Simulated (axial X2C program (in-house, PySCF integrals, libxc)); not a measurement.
## TsO along the bond: PBE0, without spin–orbit coupling

Calculated with an in-house all-electron X2C program for linear molecules (integrals from PySCF). Spin-free means the one-electron spin-free X2C Hamiltonian. Basis: Ts dyall-cv3z [14s16p11d8f1g], O dyall-av3z [7s6p3d2f] (cores contracted in-house); Gaussian nuclei, density fitting, unrestricted open shells. Masses: Ts 294 u (mass number), O 15.995 u.

State: M_S = 1/2, Λ = 1 (beyond evenly filled blocks: π+α, π+β, π-α). Dipoles are positive if O is the positive end.

```tsv
R (Å)	μ (D)	HOMO (eV)	LUMO (eV)	⟨S²⟩
1.867	-3.355	-6.16	-3.93	0.755
1.953	-3.485	-6.35	-4.02	0.756
2.017	-3.530	-6.49	-4.08	0.757
2.082	-3.539	-6.63	-4.12	0.758
2.146	-3.521	-6.75	-4.14	0.761
2.221	-3.479	-6.89	-4.15	0.766
2.296	-3.427	-7.01	-4.14	0.776
2.393	-3.346	-7.14	-4.16	0.807
2.511	-3.162	-7.28	-4.54	0.904
2.683	-2.696	-7.43	-4.86	1.136
```

Question: The minimum lies at 2.072 Å. What is the dipole moment there, and its slope?

Answer: At PBE0, spin-free, with the sign and origin stated: μ = -3.54 D, dμ/dR = 0.03 D/Å.

One determinant describes the state; a PBE0 search over occupations chose it and may have missed a lower one. Without a current term, density functionals place determinants with orbital angular momentum somewhat too high. The determinant is spin-polarised beyond a pure state at some levels (its spin-free form has ⟨S²⟩ too high), which makes Re and μ there less reliable. Spin–orbit coupling changes these values markedly for this molecule (Re by over 0.02 Å or De by over 0.25 eV), so the spin-free numbers are a model.

A run of the calculation behind this (2 atoms in its input) took 12 s (wall time) on one thread of Intel Xeon at 2.3 GHz. The host was shared with other jobs, which can slow a run.
